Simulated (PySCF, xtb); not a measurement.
Ga(H)(F)2(NH3) (F₂GaH₄N), SMILES N.[F][GaH][F] (of its parts, which are bonded in the computed structure), neutral, multiplicity 1.

xtb 6.7.1 with GFN2-xTB at its own geometry gives an orbital gap of 7.29 eV and a dipole moment of 6.37 D.

Geometry: ωB97X-D3(BJ)/def2-SVP.

Problem. What does r2SCAN/def2-TZVP (PySCF) give? (Estimate from the structure and the level; the computed values follow.)

Solution. gap 7.40 eV (levels -7.74 and -0.34 eV), dipole 5.87 D.
